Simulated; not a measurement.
Xe2+, configuration [Kr] 4d10 5s2 5p4. Calculated with a radial shooting solver on a logarithmic mesh with Libxc functionals: scalar-relativistic Kohn-Sham, LDA (Slater exchange, Perdew-Wang correlation), spin-polarised, spherical densities, finite nucleus; open shells are filled with parallel spins first (spin-orbit coupling, left out, can overturn this in heavy ions); Fermi nuclear charge, rms radius 4.7859 fm.

Local quantities along the radius. ELF = 1/(1 + alpha^2) is the electron localisation function; alpha = (tau - tau_W)/tau_unif compares the Pauli kinetic energy density with that of the uniform gas (summed over spins); 4 pi r^2 rho is in e/bohr; s = |grad rho|/(2 (3 pi^2)^(1/3) rho^(4/3)) is the reduced gradient. tau is taken from the large components.

r (bohr)    ELF    alpha  4 pi r^2 rho       s
0.001993  0.999  0.02504         6.675  0.5986
0.00268   0.999  0.02720         10.68  0.5552
0.003632  0.999  0.03107         16.84  0.5292
0.004922  0.999  0.03775         25.62  0.5199
0.00667   0.998  0.04960         37.09  0.5270
0.00904   0.995  0.07203         50.28  0.5516
0.01215   0.987   0.1170         62.24  0.5946
0.01647   0.953   0.2233         69.60  0.6576
0.02232   0.806   0.4902         68.98  0.7192
0.03026   0.471    1.060         63.14  0.6904
0.041     0.321    1.454         62.50  0.4649
0.05513   0.506   0.9890         74.73  0.2877
0.07471   0.733   0.6029         89.94  0.3386
0.1013    0.678   0.6893         85.44  0.4809
0.1372    0.361    1.330         67.70  0.4600
0.186     0.454    1.098         69.61  0.2235
0.2501    0.743   0.5883         76.36  0.3273
0.3389    0.626   0.7723         50.85  0.6255
0.4593    0.193    2.044         26.42  0.4783
0.6225    0.648   0.7370         29.25  0.2171
0.8436    0.733   0.6036         24.40  0.5146
1.143     0.378    1.284         11.31  0.7772
1.537     0.367    1.312         5.893  0.6264
2.083     0.752   0.5750         3.618  0.8084
2.823     0.680   0.6858         1.300   1.621
3.826     0.197    2.018        0.1987   4.044
5.186     0.006    12.49       0.01024   13.85
6.972     0.000    175.8     0.0001495   70.18

On this mesh the ELF has minima near r = 0.041, 0.16, 0.46, 1.3 bohr, which separate the shells, and maxima near 0.087 (0.75), 0.29 (0.75), 0.72 (0.76), 2.4 (0.77).

Time and hardware: the calculation behind this took 0.3 s of wall time on one thread (processor not recorded).
